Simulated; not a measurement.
```yaml
crystal:
  periodic: [false, false, false]
  atoms:
    - {symbol: Se, position_ang: [-1.068149, 1.807084, -1.100188]}
    - {symbol: Si, position_ang: [0.422298, 0.814216, 0.047430]}
    - {symbol: C, position_ang: [0.415339, -1.196761, 0.549700]}
    - {symbol: O, position_ang: [1.194175, -0.479586, -0.346107]}
    - {symbol: H, position_ang: [-1.748342, 0.710074, -1.601001]}
    - {symbol: H, position_ang: [1.248165, 1.550974, 0.755655]}
    - {symbol: H, position_ang: [-0.728056, -1.872025, 0.157004]}
    - {symbol: H, position_ang: [0.900066, -1.509381, 1.460687]}
basis:
  gaussian: {orbitals: def2-SVP}
hamiltonian: {xc: {name: SPW92}}
relax: {f_tol: 0.001, max_steps: 3}
output: {forces: true}
```

```sh
$ dft run in.yaml --threads 4 --pin off --events-out ev --progress --plain --max-ram 10444MiB
```

Output, abridged:

```
Functional definition: SPW92
1075 factors; their error is unknown
mean field evaluation 1: about -76202.6329 eV, gradient 6.1e1 eV
mean field evaluation 2: about -76074.2810 eV, gradient 2.1e2 eV
mean field evaluation 4: about -76209.2093 eV, gradient 3.2e1 eV
mean field evaluation 8: about -76211.5839 eV, gradient 1.7e-1 eV
mean field evaluation 16: about -76211.4430 eV, gradient 8.8e-4 eV
mean field -76211.44295298 eV, -2800.7188705508 hartree, gradient 8.0e-5 eV, S^2 0.000000; 0 other end points of the search recorded, 0 dependent functions left out
reference -76211.44298174 eV, -2800.7188716075 hartree; 33, 33 occupied and 65, 65 virtual orbitals, 1075 factors
relax step   1: F+E_penalty+E_count = -76211.44295298 eV  Δ(F+E_penalty+E_count) = +0.000e0 eV  max|allowed force component| = 4.897e0 eV/Å  Δτ_max = 0.0000 Å  (29 SCF iters, accepted)
1075 factors; their error is unknown
mean field -76213.49743735 eV, -2800.7943714588 hartree, gradient 2.1e-5 eV, S^2 0.000000; 0 other end points of the search recorded, 0 dependent functions left out
reference -76213.49746545 eV, -2800.7943724914 hartree; 33, 33 occupied and 65, 65 virtual orbitals, 1075 factors
relax step   2: F+E_penalty+E_count = -76213.49743735 eV  Δ(F+E_penalty+E_count) = -2.054e0 eV  max|allowed force component| = 2.147e0 eV/Å  Δτ_max = 0.1954 Å  (35 SCF iters, accepted)
1075 factors; their error is unknown
mean field evaluation 32: about -76213.9030 eV, gradient 3.7e-5 eV
mean field -76213.90302034 eV, -2800.8092763584 hartree, gradient 2.7e-5 eV, S^2 0.000000; 0 other end points of the search recorded, 0 dependent functions left out
reference -76213.90304802 eV, -2800.8092773759 hartree; 33, 33 occupied and 65, 65 virtual orbitals, 1075 factors
relax step   3: F+E_penalty+E_count = -76213.90302034 eV  Δ(F+E_penalty+E_count) = -4.056e-1 eV  max|allowed force component| = 1.419e0 eV/Å  Δτ_max = 0.1939 Å  (36 SCF iters, accepted)
Error: geometry relaxation did not converge after 3 steps: max|allowed force component| = 1.42e0 eV/Å (threshold 1.0e-3). Raise `relax.max_steps` over both its present limit and 3, loosen `relax.f_tol`, or start from a geometry closer to equilibrium. Where this run's directory can be resumed (`checkpoint.write`), a resume goes on for up to `relax.max_steps` more
```

Problem. Something in this input is off. What?

Solution. The relaxation is allowed too few steps for its threshold. The calculation stopped without meeting its thresholds.

The run that failed lasted 1.6 s of wall time on 4 threads of Arm Neoverse V2. The host was shared, so the time is rough. The program was a development build.
